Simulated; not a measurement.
Reactions of C2H6BClS (`CB(S)CCl`).

Computed with an electronic-structure code on PBE0-D4/def2-TZVP structures; ΔE is electronic, products minus reactants. CBS: MP2 limit from def2 TZ/QZ plus the TZ coupled-cluster correction, frozen cores. This one scheme is used for every species. DFT in def2-TZVPP. B3LYP here is the variant with VWN-RPA as its local correlation; programs differ in this. For Ga outer-core shells are correlated without core-valence functions, which leaves a few kJ/mol of doubt a bond. Scalar relativity is left out up to krypton. One conformer a species, not always the lowest. Close contacts that the SMILES don't draw, and that count in the energies: Cl···B 2.32 Å in `CB([SiH3])CCl`.

```
                                                             reaction  B3LYP-D4 (eV)  r2SCAN-D4 (eV)  PBE0-D4 (eV)  CCSD(T)/CBS(def2) (eV)
                    `CB(S)CCl` + `C#CCOC=C` → `C=COB(C)S` + `C#CCCCl`          -1.61           -1.59         -1.58                   -1.64
                                   `CB(S)CCl` + HCl → `ClCCl` + `CBS`           0.81            0.84          0.84                    0.85
`CB(S)CCl` + `NC([SiH3])[SiH2]Cl` → `CB([SiH3])CCl` + `NC(S)[SiH2]Cl`           1.57            1.57          1.53                    1.56
             `CB(S)CCl` + `[NH2][GaH2]` → `[NH2][GaH][CH2]Cl` + `CBS`           0.25            0.28          0.28                    0.20
                              `CB(S)CCl` + `C=S` → `CB(C=S)CCl` + H₂S           0.70            0.71          0.74                    0.75
                    `CB(S)CCl` + `O[SiH2]S` → `CB(O)S` + `S[SiH2]CCl`          -0.08           -0.08         -0.10                   -0.07
              `CB(S)CCl` + `CC(C)(F)C=S` → `CB(C=S)CCl` + `CC(C)(F)S`           1.07            1.11          1.13                    1.10
                      `CB(S)CCl` + `F[SiH3]` → `CB(F)CCl` + `[SiH3]S`           0.21            0.21          0.18                    0.26
                  `CB(S)CCl` + `BB[SiH2]C` → `BB(C)CCl` + `C[SiH2]BS`           0.11            0.15          0.13                    0.08
            `CB(S)CCl` + `[CH3][Zn][F]` → `CB(C)S` + `[F][Zn][CH2]Cl`           0.20            0.20          0.20                    0.19
```

Largest T1 diagnostic: 0.016, for `C=S`.

Wall-clock times of runs on species here (2 to 13 atoms): PBE0-D4/def2-TZVPP single point (29 runs), 0.2 to 10 s each on 2 to 4 threads, plus one NVIDIA H100 GPU for one of the runs; r2SCAN-D4/def2-TZVPP single point (29 runs), 0.45 to 13 s each on 2 to 4 threads, plus one NVIDIA H100 GPU for one of the runs; PBE0-D4/def2-TZVP relaxation (29 runs), 0.6 s to 3.1 min each on 2 to 4 threads, plus one NVIDIA H100 GPU for one of the runs; CCSD(T)/def2-TZVPP single point (27 runs), 0.25 s to 15 min each on 2 to 4 threads, plus one NVIDIA H100 GPU for one of the runs. They ran on various AMD EPYC, Arm Neoverse and Intel Xeon processors (where recorded). Some hosts and some GPUs were shared with other jobs. The program was a development build.
